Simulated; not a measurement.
Reactions of `BOCC`.

Gas-phase electronic energies from the program, PBE0-D4/def2-TZVP geometries. CCSD(T)/CBS adds triple-zeta CCSD(T) − MP2 to the extrapolated MP2 energy (def2 sets, frozen cores). This one scheme is used for every species. Double bonds are as drawn, so ΔE can hold a change between cis and trans. Functionals use def2-TZVPP. For As outer-core shells are correlated without core-valence functions, which leaves a few kJ/mol of doubt a bond. Scalar relativity is left out up to krypton. Each species was taken in one conformer, which may not be the lowest.

```csv
reaction,CCSD(T)/CBS(def2) (kcal/mol)
`BOCC` + `N/C(S)=C(\O)F` → `CCOBS` + `N/C=C(\O)F`,?
`BOCC` + H–F → `BOCF` + CH₄,6.3
`BOCC` + `C=[C]([AlH2])BO` → `BC(=C)BO` + `CC[O][AlH2]`,-2.2
`BOCC` + arsine → `B[AsH2]` + ethanol,30.4
`BOCC` + `C=CCCCCCC` → `C=CCCCCCCCC` + `BO`,?
`BOCC` + `C#CCC[SiH3]` → `BCC[SiH3]` + `C#COCC`,51.6
`BOCC` + `NCS` → `BSCN` + ethanol,?
`BOCC` + `[SiH3]/C=C\[SiH2]Cl` → `B/C=C/[SiH3]` + `CCO[SiH2]Cl`,4.3
`BOCC` + `B[SiH2]OC` → `B[SiH2]OCC` + `BOC`,0.5
`BOCC` + `N[SiH2]C[Si](N)(F)F` → `CCOBF` + `N[SiH2]C[SiH](N)F`,3.4
```

Question: Fill in the missing values. (An estimate is asked.)

Answer: The calculation gave: `BOCC` + `N/C(S)=C(\O)F` → `CCOBS` + `N/C=C(\O)F`: -27.9 kcal/mol; `BOCC` + `C=CCCCCCC` → `C=CCCCCCCCC` + `BO`: -5.9 kcal/mol; `BOCC` + `NCS` → `BSCN` + ethanol: +10.6 kcal/mol.

Largest T1 diagnostic: 0.014, for `B[AsH2]`.

Wall-clock times of runs on species here (2 to 30 atoms): PBE0-D4/def2-TZVPP single point (30 runs), 0.15 to 12 s each on 2 to 4 threads, plus one NVIDIA H100 GPU for 4 of the runs; CCSD(T)/def2-TZVPP single point (30 runs), 0.25 s to 7.1 min each on 2 to 4 threads, plus one NVIDIA H100 GPU for 4 of the runs. They ran on various AMD EPYC, Arm Neoverse and Intel Xeon processors (where recorded). Some hosts and some GPUs were shared, and the program was a development build.
